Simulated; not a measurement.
```yaml
crystal:
  periodic: [false, false, false]
  atoms:
    - {symbol: B, position_ang: [-0.430452, -0.615622, -0.056039]}
    - {symbol: B, position_ang: [0.433181, 0.613970, 0.053560]}
    - {symbol: Cl, position_ang: [-1.377034, -2.000179, -0.167492]}
    - {symbol: Cl, position_ang: [1.374316, 2.001831, 0.169971]}
basis:
  gaussian: {orbitals: def2-TZVP, initial_orbitals: start.molden}
hamiltonian: {xc: pbe}
correlation: {method: rpa}
scf: {omitted_lower_state_checks: [starts]}
```

The file start.molden holds the orbitals of an earlier run on this structure, at another level or in another basis.

```sh
$ dft run in.yaml --threads 2 --pin off --events-out ev --progress --plain --max-ram 4352MiB
```

Shortened log:

```
Functional definition: PBE
820 factors; integrals over basis functions are off by at most 8.0e-4 eV
mean field evaluation 1: about -26384.8580 eV, gradient 1.2e1 eV
mean field evaluation 2: about -26384.9413 eV, gradient 1.4e-1 eV
mean field evaluation 4: about -26384.9387 eV, gradient 3.8e-4 eV
mean field evaluation 8: about -26384.9386 eV, gradient 6.3e-2 eV
mean field -26384.93870615 eV, -969.6286130973 hartree, gradient 1.7e-6 eV, S^2 0.000000; 0 other end points of the search recorded, 0 dependent functions left out; unrestricted orbitals would lower it
mean field evaluation 16: about -26349.1693 eV, gradient 3.3e1 eV
12 core orbitals not correlated: weight in the atoms' cores, before any rotation towards them, 1.000 or more for the frozen orbitals, at most 0.000 for the correlated occupied ones
reference -26348.94723487 eV, -968.3059509234 hartree; 10, 10 occupied and 114, 114 virtual orbitals, 820 factors
Error: the energy between an occupied orbital and the lowest state that it is excited into in its spin channel is -0.3240 eV and must be positive: a state without a gap has no random-phase energy
```

**Question.** Can the result of this run be used?

**Answer.** No. The run stopped with an error. The reference has no gap: an occupied orbital lies above an empty one, and the correlation energy can't be formed.

Time and hardware: the run behind this (4 atoms in its input) lasted 2.5 s of wall time on 2 threads of AMD EPYC 9R45. The host was shared, and the program was a development build.
